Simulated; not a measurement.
Values are calculated unless marked as measured or tabulated.
Ionisation ladder of curium, from Cm to Cm21+. Each ion is in the ground configuration listed by NIST, and IE = E(next ion) - E(this ion). Code: a radial shooting solver on a logarithmic mesh with Libxc functionals. Model: scalar-relativistic Kohn-Sham, PBEsol, spin-polarised, spherical densities, finite nucleus; open shells are filled with parallel spins first (spin-orbit coupling, left out, can overturn this in heavy ions); Fermi nuclear charge, rms radius 5.8153 fm.

| species | configuration | E (hartree) | IE, Delta-SCF (eV) | -e(HOMO) (eV) | HOMO | <r> HOMO (bohr) | IE, NIST (eV) | kind | error (eV) |
|---|---|---|---|---|---|---|---|---|---|
| Cm | [Rn] 5f7 6d1 7s2 | -31192.1264 | 5.710 | 2.491 | 6d up | 3.04 | 5.992 | exp. | -0.282 |
| Cm+ | [Rn] 5f7 7s2 | -31191.9166 | 11.832 | 10.267 | 7s down | 3.53 | 12.4 | semi-emp. | -0.568 |
| Cm2+ | [Rn] 5f8 | -31191.4817 | 21.441 | 14.877 | 5f down | 1.30 | 20.1 | semi-emp. | +1.341 |
| Cm3+ | [Rn] 5f7 | -31190.6938 | 39.920 | 32.272 | 5f up | 1.19 | 37.7 | semi-emp. | +2.220 |
| Cm4+ | [Rn] 5f6 | -31189.2268 | 55.959 | 47.690 | 5f up | 1.14 | 51 | theory | +4.959 |
| Cm5+ | [Rn] 5f5 | -31187.1703 | 73.120 | 64.315 | 5f up | 1.10 | 69 | theory | +4.020 |
| Cm6+ | [Rn] 5f4 | -31184.4832 | 106.49 | 81.993 | 5f up | 1.06 | 97 | theory | +9.5 |
| Cm7+ | [Hg] 5f5 6p4 | -31180.5698 | 109.92 | 95.688 | 5f up | 1.07 | 112 | theory | -2.1 |
| Cm8+ | [Hg] 5f5 6p3 | -31176.5303 | 130.20 | 112.14 | 5f up | 1.05 | 128 | theory | +2.2 |
| Cm9+ | [Hg] 5f5 6p2 | -31171.7454 | 138.79 | 128.72 | 5f up | 1.03 | 144 | theory | -5.2 |
| Cm10+ | [Hg] 5f4 6p2 | -31166.6448 | 159.42 | 148.96 | 5f up | 1.01 | 167 | theory | -7.6 |
| Cm11+ | [Hg] 5f3 6p2 | -31160.7862 | 180.79 | 169.98 | 5f up | 0.985 | 190 | theory | -9.2 |
| Cm12+ | [Hg] 5f2 6p2 | -31154.1421 | 202.87 | 190.54 | 6p up | 1.36 | 213 | theory | -10.1 |
| Cm13+ | [Hg] 5f1 6p2 | -31146.6868 | 217.16 | 209.17 | 6p up | 1.33 | 235 | theory | -17.8 |
| Cm14+ | [Hg] 5f1 6p1 | -31138.7064 | 233.40 | 225.45 | 6p up | 1.32 | 253 | theory | -19.6 |
| Cm15+ | [Hg] 5f1 | -31130.1292 | 264.28 | 252.38 | 5f up | 0.918 | 272 | theory | -7.7 |
| Cm16+ | [Hg] | -31120.4170 | 316.45 | 307.31 | 6s | 1.14 | 311 | theory | +5.5 |
| Cm17+ | [Xe] 4f14 5d10 6s1 | -31108.7875 | 337.17 | 327.90 | 6s up | 1.13 | 332 | theory | +5.2 |
| Cm18+ | [Xe] 4f14 5d10 | -31096.3969 | 466.26 | 452.16 | 5d | 0.753 | 460 | theory | +6.3 |
| Cm19+ | [Xe] 4f14 5d9 | -31079.2622 | 495.31 | 481.07 | 5d down | 0.746 | 489 | theory | +6.3 |
| Cm20+ | [Xe] 4f14 5d8 | -31061.0597 | 524.68 | 510.30 | 5d down | 0.738 | 518 | theory | +6.7 |
| Cm21+ | [Xe] 4f14 5d7 | -31041.7783 | 554.30 | 539.82 | 5d down | 0.731 | 550 | theory | +4.3 |

Reference values: NIST Atomic Spectra Database (exp. = measured, semi-emp. = semi-empirical, theory = theoretical value adopted there). Errors are taken from the NIST values before rounding. The ionisation energy per charge of the ion left behind rises most, in proportion, at Cm3+ ([Rn] 5f7), from 7.147 to 9.980 eV. Against the entries that are not theoretical the mean signed error is +0.8 % and the largest +6.7 %. Open shells are spherical and high-spin; term and fine-structure splittings are not resolved. Spin-orbit splitting is averaged out at the scalar-relativistic level.

Time and hardware: 23 timed runs behind this needed 0.29 to 0.39 s of wall time each (median 0.33 s), on one thread (processor not recorded).
